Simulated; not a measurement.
Input (B2PLYP/def2-TZVPD):

Input:
```yaml
crystal:
  periodic: [false, false, false]
  atoms:
    - {symbol: La, position_ang: [0.00000000, -0.00000000, 0.00000000]}
    - {symbol: Br, position_ang: [-2.26074380, -1.74308589, -0.35770988]}
    - {symbol: Br, position_ang: [-0.02578936, 2.64161005, -1.13951681]}
    - {symbol: Br, position_ang: [2.28653316, -0.89852416, 1.49722668]}
basis:
  gaussian:
    orbitals: def2-TZVPD
hamiltonian:
  xc: {name: B2PLYP}
total_charge: -1
magnetization: {spin_polarized: true, initial_magnetization: 1}
correlation: {electrons: outside_noble_gas}
```

Output:

```
Functional definition: B2PLYP
integrals: 0.58 GiB planned
1438 factors; integrals over basis functions are off by at most 1.2e-3 eV
mean field: 2.80 GiB planned
mean field evaluation 1: about -210963.6910 eV, gradient 9.1e0 eV
mean field evaluation 2: about -210963.7494 eV, gradient 9.2e0 eV
mean field evaluation 4: about -210964.6856 eV, gradient 2.0e0 eV
mean field evaluation 8: about -210964.7533 eV, gradient 2.5e-1 eV
mean field evaluation 16: about -210964.7565 eV, gradient 1.8e-4 eV
mean field -210964.75645901 eV, -7752.8118028209 hartree, gradient 6.2e-6 eV, S^2 0.751727; 2 other end points of the search recorded, 0 dependent functions left out
46 core orbitals not correlated
reference -210964.75663050 eV, -7752.8118091230 hartree; 13, 12 occupied and 155, 156 virtual orbitals, 1438 factors
second order -17.59425876 eV of doubles, -0.00000000 eV of singles
Total energy: -210969.50708037 eV, -7752.9863849356 hartree
```

The spin state was set by rule; other spins were not relaxed.
